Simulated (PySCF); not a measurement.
¹⁷O chemical shifts

[PySCF 2.14.0 with density-fitted response routines: geometry: GFN2-xTB; PBE0/pcSseg-1 with gauge-including orbitals; single conformer; rapidly exchanging positions averaged; gas phase; relativity neglected]

Shieldings were converted by a linear fit to measured shifts: ¹⁷O (scatter 10.7 ppm rms, 12.2 ppm with the 3 outliers that the fit left out vs liquid water, solution or neat liquid). Occasional misses reach two or three times the rms, and more in compound classes unlike the fitted ones.

**Question.** Give the ¹⁷O shifts of `C=C(C)c1coc([SiH3])c1`, `CCO[C@@H]1CC(=O)CS1`, `C=C(C#C[SiH2]C)C(C)=O`, `OCC1=COC=CO1`, `Oc1ocnc1Cl`.

**Answer.** 
```
                                                     compound               environment  δ (ppm)
                                        C=C(C)c1coc([SiH3])c1      aromatic ring oxygen    248.3
[CH3:1][CH2:2][O:3][C@@H:4]1[CH2:5][C:6](=[O:7])[CH2:8][S:9]1         O7: ketone oxygen    561.3
[CH3:1][CH2:2][O:3][C@@H:4]1[CH2:5][C:6](=[O:7])[CH2:8][S:9]1          O3: ether oxygen     37.0
                                        C=C(C#C[SiH2]C)C(C)=O             ketone oxygen    537.3
           [OH:1][CH2:2][C:3]1=[CH:4][O:5][CH:6]=[CH:7][O:8]1          O8: ether oxygen     57.7
           [OH:1][CH2:2][C:3]1=[CH:4][O:5][CH:6]=[CH:7][O:8]1          O5: ether oxygen     56.6
           [OH:1][CH2:2][C:3]1=[CH:4][O:5][CH:6]=[CH:7][O:8]1        O1: alcohol oxygen    -17.6
                     [OH:1][c:2]1[o:3][cH:4][n:5][c:6]1[Cl:7]  O3: aromatic ring oxygen    242.8
                     [OH:1][c:2]1[o:3][cH:4][n:5][c:6]1[Cl:7]    O1: phenol-type oxygen     53.5
```

Timing: 5 timed runs behind this (PBE0/pcSseg-1 NMR shielding; inputs of 9 to 19 atoms) took 19 to 66 s of wall time each (median 39 s), on one thread of various Arm Neoverse and Intel Xeon processors (where recorded). Some hosts were shared with other jobs.
